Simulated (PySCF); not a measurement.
**Ionisation energy of Ds⁹⁰⁺ by level of theory**

Ds⁹⁰⁺ [Ar] 3d2 [3d3/2^2, M_J = 2] → Ds⁹¹⁺ [Ar] 3d1 [3d3/2^1, M_J = 3/2], as a difference of total energies. All numbers are calculated (PySCF 2.14, the two-component X2C-1e Hamiltonian, in an even-tempered Gaussian basis (14 s from 42 bohr⁻², ratio 2.8; 13 p from 54 bohr⁻², ratio 2.8; 8 d from 54 bohr⁻², ratio 2.8; 3 f from 170 bohr⁻², ratio 3)). Correlated levels: [Ne] frozen; the 58 highest virtual spinors dropped. "Screened" scales the spin-orbit matrix elements by Boettger's factors to mimic the two-electron term; Breit and QED terms are absent.

```
                    method  ionisation energy (eV)
           GHF (spin-free)                 13711.0
          GMP2 (spin-free)                 13710.7
 GHF (screened spin-orbit)                 13989.2
GMP2 (screened spin-orbit)                 13989.3
```

Breit and QED terms and the two-electron picture change are absent.

The spin-free rows relax to the high-spin LS determinant and lack the spin-orbit shift.

The labels give the starting determinants; with spin-orbit coupling the two ends relaxed to ⟨J²⟩ = 6.00, ⟨L²⟩ = 10.30, ⟨S²⟩ = 1.85 and ⟨J²⟩ = 3.75, ⟨L²⟩ = 6.40, ⟨S²⟩ = 1.15.

For comparison: 14000 ± 300 eV (theoretical estimate listed by NIST; NIST Atomic Spectra Database, ionization energies).
